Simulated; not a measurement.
## Nudged elastic band run: CH4AlNO

Input file:

```yaml
crystal:
  periodic: [false, false, false]
  atoms:
    - { symbol: "N", position_ang: [0.09803, 1.941219, -0.194572] }
    - { symbol: C, position_ang: [0.61934, 1.066565, 0.571835] }
    - { symbol: O, position_ang: [0.456457, -0.280399, 0.581888] }
    - { symbol: Al, position_ang: [-0.398528, -1.532837, -0.276726] }
    - { symbol: H, position_ang: [-0.532844, 1.502, -0.890456] }
    - { symbol: H, position_ang: [1.319809, 1.391667, 1.369825] }
    - { symbol: H, position_ang: [-0.121233, -2.990675, 0.282207] }
    - { symbol: H, position_ang: [-1.34893, -1.15474, -1.4998] }
basis:
  gaussian: { orbitals: def2-SVP }
hamiltonian:
  xc: pbe
  dispersion: d4
neb:
  order_check: false
  images: 9
  f_tol: 0.05
  max_iterations: 26
  final_atoms:
    - { symbol: "N", position_ang: [0.45105066, 1.76703064, 0.51953509] }
    - { symbol: C, position_ang: [1.11415666, 0.66070384, 0.17469207] }
    - { symbol: O, position_ang: [0.27305243, -0.3264691, -0.0819913] }
    - { symbol: Al, position_ang: [-0.5030515, -1.79636888, -0.53900037] }
    - { symbol: H, position_ang: [-0.58481966, 1.82395066, 0.56824412] }
    - { symbol: H, position_ang: [0.98386361, 2.60604692, 0.74874751] }
    - { symbol: H, position_ang: [-0.79957444, -2.82450173, 0.63652701] }
    - { symbol: H, position_ang: [-0.84257677, -1.96759235, -2.08255313] }
  initial_path:
    images:
      - { positions_ang: [[0.09803, 1.941219, -0.194572], [0.61934, 1.066565, 0.571835], [0.456457, -0.280399, 0.581888], [-0.398528, -1.532837, -0.276726], [-0.532844, 1.502, -0.890456], [1.319809, 1.391667, 1.369825], [-0.121233, -2.990675, 0.282207], [-1.34893, -1.15474, -1.4998]] }
      - { positions_ang: [[0.11995166, 1.8757708, -0.16179348], [0.65021317, 1.03533439, 0.62119929], [0.48525791, -0.3194658, 0.63361217], [-0.38783156, -1.53671528, -0.27351696], [-0.52283171, 1.4585578, -0.86963264], [1.25822586, 1.55507039, 1.26199123], [-0.17900423, -3.02065572, 0.21851254], [-1.33188011, -1.10509658, -1.48617115]] }
      - { positions_ang: [[0.14187333, 1.8103226, -0.12901495], [0.68108635, 1.00410378, 0.67056357], [0.51405882, -0.35853259, 0.68533634], [-0.37713512, -1.54059357, -0.27030792], [-0.51281942, 1.4151156, -0.84880929], [1.19664273, 1.71847378, 1.15415745], [-0.23677547, -3.05063645, 0.15481808], [-1.31483021, -1.05545315, -1.47254229]] }
      - { positions_ang: [[0.16379499, 1.7448744, -0.09623643], [0.71195952, 0.97287317, 0.71992786], [0.54285973, -0.39759939, 0.73706051], [-0.36643867, -1.54447185, -0.26709888], [-0.50280714, 1.37167339, -0.82798593], [1.13505959, 1.88187717, 1.04632368], [-0.2945467, -3.08061717, 0.09112362], [-1.29778032, -1.00580973, -1.45891344]] }
      - { positions_ang: [[0.18571666, 1.6794262, -0.06345791], [0.74283269, 0.94164257, 0.76929215], [0.57166064, -0.43666618, 0.78878468], [-0.35574223, -1.54835014, -0.26388984], [-0.49279485, 1.32823119, -0.80716257], [1.07347645, 2.04528056, 0.93848991], [-0.35231794, -3.11059789, 0.02742916], [-1.28073042, -0.95616631, -1.44528458]] }
      - { positions_ang: [[0.20763832, 1.613978, -0.03067938], [0.77370586, 0.91041196, 0.81865643], [0.60046155, -0.47573298, 0.84050885], [-0.34504579, -1.55222842, -0.2606808], [-0.48278256, 1.28478899, -0.78633921], [1.01189332, 2.20868396, 0.83065614], [-0.41008917, -3.14057862, -0.0362653], [-1.26368053, -0.90652289, -1.43165573]] }
      - { positions_ang: [[0.25632079, 1.64458853, 0.07936351], [0.84179602, 0.86047033, 0.68986356], [0.53497972, -0.4458802, 0.65600882], [-0.37664693, -1.60105651, -0.31634472], [-0.50318998, 1.39262132, -0.51542255], [1.00628738, 2.28815655, 0.81427441], [-0.48798622, -3.07736324, 0.09829316], [-1.17945977, -1.11873678, -1.56183521]] }
      - { positions_ang: [[0.30500326, 1.67519906, 0.18940641], [0.90988618, 0.81052871, 0.56107069], [0.4694979, -0.41602743, 0.47150879], [-0.40824807, -1.64988461, -0.37200863], [-0.5235974, 1.50045366, -0.24450588], [1.00068144, 2.36762914, 0.79789269], [-0.56588328, -3.01414786, 0.23285162], [-1.09523902, -1.33095067, -1.69201469]] }
      - { positions_ang: [[0.35368572, 1.70580958, 0.2994493], [0.97797634, 0.76058709, 0.43227782], [0.40401608, -0.38617465, 0.28700876], [-0.43984921, -1.6987127, -0.42767254], [-0.54400482, 1.60828599, 0.02641079], [0.9950755, 2.44710173, 0.78151096], [-0.64378033, -2.95093248, 0.36741008], [-1.01101827, -1.54316456, -1.82219417]] }
      - { positions_ang: [[0.40236819, 1.73642011, 0.40949219], [1.0460665, 0.71064547, 0.30348494], [0.33853426, -0.35632188, 0.10250873], [-0.47145036, -1.74754079, -0.48333645], [-0.56441224, 1.71611833, 0.29732745], [0.98946955, 2.52657433, 0.76512924], [-0.72167738, -2.88771711, 0.50196855], [-0.92679752, -1.75537845, -1.95237365]] }
      - { positions_ang: [[0.45105066, 1.76703064, 0.51953509], [1.11415666, 0.66070384, 0.17469207], [0.27305243, -0.3264691, -0.0819913], [-0.5030515, -1.79636888, -0.53900037], [-0.58481966, 1.82395066, 0.56824412], [0.98386361, 2.60604692, 0.74874751], [-0.79957444, -2.82450173, 0.63652701], [-0.84257677, -1.96759235, -2.08255313]] }
```

Run as:

```bash
$ dft run input.yaml --threads 1 --pin off --max-ram 2048MiB --backend cpu --events-out ev --progress --plain --runs-dir out
```

Output, in part (warnings, iteration lines):

```
NEB end point (image 0): max|allowed force component| = 1.690e-2 eV/Å (the criterion of neb.relax_end_points is 1.000e-2)
NEB end point (image 10): max|allowed force component| = 1.567e-2 eV/Å (the criterion of neb.relax_end_points is 1.000e-2)
NEB iter   1: max|band force component| = 1.777e1 eV/Å  barrier→ = 4.8856 eV  barrier← = 3.7687 eV  Δτ_max = 0.1976 Å  (298 SCF iters)
NEB iter   2: max|band force component| = 2.822e0 eV/Å  barrier→ = 3.1659 eV  barrier← = 2.0490 eV  Δτ_max = 0.1989 Å  (292 SCF iters)
NEB iter   3: max|band force component| = 1.852e0 eV/Å  barrier→ = 3.0833 eV  barrier← = 1.9664 eV  Δτ_max = 0.2000 Å  (288 SCF iters)
NEB iter   4: max|band force component| = 5.443e0 eV/Å  barrier→ = 3.1627 eV  barrier← = 2.0458 eV  Δτ_max = 0.1002 Å  (281 SCF iters)
NEB iter   5: max|band force component| = 1.847e0 eV/Å  barrier→ = 2.9187 eV  barrier← = 1.8018 eV  Δτ_max = 0.1984 Å  (266 SCF iters)
NEB iter   6: max|band force component| = 7.560e-1 eV/Å  barrier→ = 3.0554 eV  barrier← = 1.9385 eV  Δτ_max = 0.1969 Å  (285 SCF iters)
NEB iter   7: max|band force component| = 1.480e0 eV/Å  barrier→ = 2.8126 eV  barrier← = 1.6958 eV  Δτ_max = 0.1004 Å  (281 SCF iters)
NEB iter   8: max|band force component| = 8.108e-1 eV/Å  barrier→ = 2.7243 eV  barrier← = 1.6074 eV  Δτ_max = 0.0999 Å  (265 SCF iters)
NEB iter   9: max|band force component| = 6.453e-1 eV/Å  barrier→ = 2.8821 eV  barrier← = 1.7652 eV  Δτ_max = 0.1034 Å  (268 SCF iters)
NEB iter  10: max|band force component| = 6.699e-1 eV/Å  barrier→ = 2.9455 eV  barrier← = 1.8286 eV  Δτ_max = 0.0499 Å  (261 SCF iters)
NEB iter  11: max|band force component| = 6.090e-1 eV/Å  barrier→ = 2.9680 eV  barrier← = 1.8511 eV  CI = image 6  Δτ_max = 0.0502 Å  (269 SCF iters)
NEB iter  12: max|band force component| = 4.442e-1 eV/Å  barrier→ = 2.9780 eV  barrier← = 1.8611 eV  CI = image 6  Δτ_max = 0.0502 Å  (270 SCF iters)
NEB iter  13: max|band force component| = 2.073e-1 eV/Å  barrier→ = 2.9719 eV  barrier← = 1.8550 eV  CI = image 6  Δτ_max = 0.0664 Å  (273 SCF iters)
NEB iter  14: max|band force component| = 9.716e-2 eV/Å  barrier→ = 2.9674 eV  barrier← = 1.8505 eV  CI = image 6  Δτ_max = 0.0509 Å  (272 SCF iters)
NEB iter  15: max|band force component| = 1.363e-1 eV/Å  barrier→ = 2.9653 eV  barrier← = 1.8484 eV  CI = image 6  Δτ_max = 0.0255 Å  (271 SCF iters)
NEB iter  16: max|band force component| = 1.179e-1 eV/Å  barrier→ = 2.9641 eV  barrier← = 1.8472 eV  CI = image 6  Δτ_max = 0.0509 Å  (274 SCF iters)
NEB iter  17: max|band force component| = 6.128e-2 eV/Å  barrier→ = 2.9620 eV  barrier← = 1.8451 eV  CI = image 6  Δτ_max = 0.0513 Å  (269 SCF iters)
NEB iter  18: max|band force component| = 1.719e-1 eV/Å  barrier→ = 2.9609 eV  barrier← = 1.8441 eV  CI = image 6  Δτ_max = 0.0256 Å  (269 SCF iters)
NEB iter  19: max|band force component| = 1.961e-1 eV/Å  barrier→ = 2.9597 eV  barrier← = 1.8428 eV  CI = image 6  Δτ_max = 0.0255 Å  (270 SCF iters)
NEB iter  20: max|band force component| = 1.801e-1 eV/Å  barrier→ = 2.9584 eV  barrier← = 1.8416 eV  CI = image 6  Δτ_max = 0.0256 Å  (260 SCF iters)
NEB iter  21: max|band force component| = 1.635e-1 eV/Å  barrier→ = 2.9574 eV  barrier← = 1.8405 eV  CI = image 6  Δτ_max = 0.0256 Å  (262 SCF iters)
NEB iter  22: max|band force component| = 1.334e-1 eV/Å  barrier→ = 2.9565 eV  barrier← = 1.8396 eV  CI = image 6  Δτ_max = 0.0257 Å  (262 SCF iters)
NEB iter  23: max|band force component| = 2.656e-1 eV/Å  barrier→ = 2.9559 eV  barrier← = 1.8390 eV  CI = image 6  Δτ_max = 0.0128 Å  (268 SCF iters)
NEB iter  24: max|band force component| = 9.319e-2 eV/Å  barrier→ = 2.9555 eV  barrier← = 1.8386 eV  CI = image 6  Δτ_max = 0.0255 Å  (274 SCF iters)
NEB iter  25: max|band force component| = 8.865e-2 eV/Å  barrier→ = 2.9551 eV  barrier← = 1.8382 eV  CI = image 6  Δτ_max = 0.0255 Å  (273 SCF iters)
NEB iter  26: max|band force component| = 8.806e-2 eV/Å  barrier→ = 2.9546 eV  barrier← = 1.8377 eV  CI = image 6  Δτ_max = 0.0512 Å  (266 SCF iters)
Error: NEB band did not converge after 26 iterations: max|band force component| = 8.81e-2 eV/Å (threshold 5.0e-2); raise `neb.max_iterations` in a new run, which can start from the last band evaluated (`neb.initial_path`, with `crystal.atoms` and `neb.final_atoms` set to its first and last images), …
```

The run ended unconverged. The band didn't meet its force threshold, so its energies are provisional: the largest band force was still 0.09 eV/Å, and over the last iterations the top stayed at 2.96 eV. Inner images lie below an end point, which means an intermediate or an end that isn't the lowest structure nearby. The orbitals stay closed-shell, which can raise the energy where a bond breaks towards radicals; this wasn't checked here.

Final band (atoms are numbered from 1 in the order of the input):

```json
{"image": "0", "path coordinate (Å)": "0.00", "energy (eV)": "0.00", "C2–H6 (Å)": "1.11", "N1–H6 (Å)": "2.06"}
{"image": "1", "path coordinate (Å)": "0.57", "energy (eV)": "0.00", "C2–H6 (Å)": "1.11", "N1–H6 (Å)": "2.06"}
{"image": "2", "path coordinate (Å)": "1.13", "energy (eV)": "-0.01", "C2–H6 (Å)": "1.11", "N1–H6 (Å)": "2.06"}
{"image": "3", "path coordinate (Å)": "1.70", "energy (eV)": "-0.01", "C2–H6 (Å)": "1.11", "N1–H6 (Å)": "2.06"}
{"image": "4", "path coordinate (Å)": "2.26", "energy (eV)": "0.00", "C2–H6 (Å)": "1.11", "N1–H6 (Å)": "2.06"}
{"image": "5", "path coordinate (Å)": "2.83", "energy (eV)": "1.14", "C2–H6 (Å)": "1.12", "N1–H6 (Å)": "1.71"}
{"image": "6", "path coordinate (Å)": "3.39", "energy (eV)": "2.95", "C2–H6 (Å)": "1.31", "N1–H6 (Å)": "1.26"}
{"image": "7", "path coordinate (Å)": "3.72", "energy (eV)": "2.28", "C2–H6 (Å)": "1.56", "N1–H6 (Å)": "1.07"}
{"image": "8", "path coordinate (Å)": "4.04", "energy (eV)": "1.49", "C2–H6 (Å)": "1.82", "N1–H6 (Å)": "1.02"}
{"image": "9", "path coordinate (Å)": "4.37", "energy (eV)": "1.15", "C2–H6 (Å)": "1.99", "N1–H6 (Å)": "1.02"}
{"image": "10", "path coordinate (Å)": "4.69", "energy (eV)": "1.12", "C2–H6 (Å)": "2.03", "N1–H6 (Å)": "1.02"}
```

Time of the run: 20 min on 1 CPU thread of a shared host.
